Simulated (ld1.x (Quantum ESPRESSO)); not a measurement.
# Pseudopotential generation for Pa (Z = 91): TM, LDA (PZ), scalar-relativistic.

Input for ld1.x (Quantum ESPRESSO) 7.5:

```
&input
   title='Pa', zed=91., rel=1, dft='PZ', iswitch=3,
   config='[Rn] 5f2 6d1 7s1.5 7p0.5',
   nld=4, rlderiv=4.40, eminld=-5.0, emaxld=5.0, deld=0.02
 /
 &inputp
   pseudotype=2, tm=.true., lloc=2,
   nlcc=.true., new_core_ps=.true., rcore=0.95,
   file_pseudopw='Pa.UPF', file_wfcaegen='ae.wfc', file_wfcncgen='nc.wfc', file_beta='beta', file_chi='chi'
 /
4
6S  1  0   2.00   0.00  2.55  2.55  0.0
6P  2  1   6.00   0.00  2.40  2.40  0.0
5F  4  3   2.00   0.00  1.40  1.40  0.0
6D  3  2   1.00   0.00  4.05  4.05  0.0
 &test
   configts(1)='5f2 6s2 6p6 6d1 7s1.5 7p0.5'
 /
```

Command:

```bash
ld1.x < Pa.in > Pa.out
```

Output (shortened: banner, matrices, multipoles, cross overlaps and the repeated all-electron block are left out):

```
[... start of the log left out ...]
      Wfc   6P  rcut= 2.373  Using Troullier-Martins method

      Wfc   5F  rcut= 1.404  Using Troullier-Martins method

     ------------------- End of pseudopotential generation -------------------

     Computing logarithmic derivative in   4.40575

       Warning: n=4, l=3 expected 0 nodes, found 1
       Setting wfc to zero for this iteration
       (This warning will only be printed once per wavefunction)

       Warning: n=1, l=0 expected 0 nodes, found 1
       Setting wfc to zero for this iteration
       (This warning will only be printed once per wavefunction)

       Warning: n=2, l=1 expected 0 nodes, found 1
       Setting wfc to zero for this iteration
       (This warning will only be printed once per wavefunction)

       Warning: n=2, l=0 expected 1 nodes, found 2
       Setting wfc to zero for this iteration
       (This warning will only be printed once per wavefunction)

     [... 2 repeated lines left out ...]
       (This warning will only be printed once per wavefunction)

     [... 2 repeated lines left out ...]
       (This warning will only be printed once per wavefunction)

 %%%%%%%%%%%%%%%%%%%%%%%%%%%%%%%%%%%%%%%%%%%%%%%%%%%%%%%%%%%%%%%%%%%%%%%%%%%%%%
     Error in routine run_pseudo (1):
     Errors in PS-KS equation
 %%%%%%%%%%%%%%%%%%%%%%%%%%%%%%%%%%%%%%%%%%%%%%%%%%%%%%%%%%%%%%%%%%%%%%%%%%%%%%

     stopping ...
```

The run stopped because the pseudo-atom solver did not find the valence states with the expected number of nodes, which is the usual sign of a ghost state.

The run took about 1 s on one core of a shared server CPU.
